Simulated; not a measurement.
Born–Oppenheimer molecular dynamics of C₂H₇NOSSn (13 atoms, charge 0, multiplicity 1). It goes on from the last frame of an earlier run, with new velocities.

Method: RKS PBE/def2-SVP.

| Quantity | Value |
| --- | --- |
| ensemble | NVE (Milne-controlled integrator) |
| time step | 1 fs |
| steps asked | 100 |
| starting velocities drawn for | 1000 K |
| seed | 813573 |

First frame:

```xyz
13
Properties=species:S:1:pos:R:3
C -1.913 1.266 -0.452
N -0.683 1.424 0.410
C -0.003 0.381 0.543
S 1.510 0.282 1.555
O -0.210 -0.772 -0.084
Sn 1.542 -1.980 -0.563
H -2.356 2.218 -0.752
H -1.455 0.633 -1.230
H -2.725 0.756 0.102
H 1.808 1.580 1.672
H 0.727 -2.627 -1.819
H 2.725 -1.223 -1.545
H 1.956 -2.816 0.919
```

Task: How far do the bonds stretch over the last three quarters of this one trajectory? (Pairs bonded in most of those frames.)

Result: 
```tsv
bond	mean (Å)	spread (Å)	shortest	longest
C1–N2	1.471	0.097	1.33	1.61
C1–H7	1.113	0.010	1.09	1.14
C1–H8	1.128	0.049	1.04	1.22
C1–H9	1.134	0.060	1.04	1.24
N2–C3	1.273	0.024	1.24	1.33
C3–S4	1.868	0.115	1.72	2.08
C3–O5	1.344	0.046	1.27	1.43
S4–H10	1.370	0.053	1.29	1.45
O5–Sn6	2.062	0.031	2.00	2.12
Sn6–H11	1.747	0.085	1.61	1.86
Sn6–H12	1.732	0.022	1.69	1.77
Sn6–H13	1.732	0.037	1.67	1.79
```

Mean temperature of the second half: 754 K. The conserved energy stayed within 0.65 meV per atom of its start (net change -0.1 meV per atom), so the integration is sound. A run of 0.1 ps of so small a system gives no equilibrium averages.

Time of the run: 5.9 min on 2 threads of Arm Neoverse N1, on a shared host, peak memory 0.18 GiB.
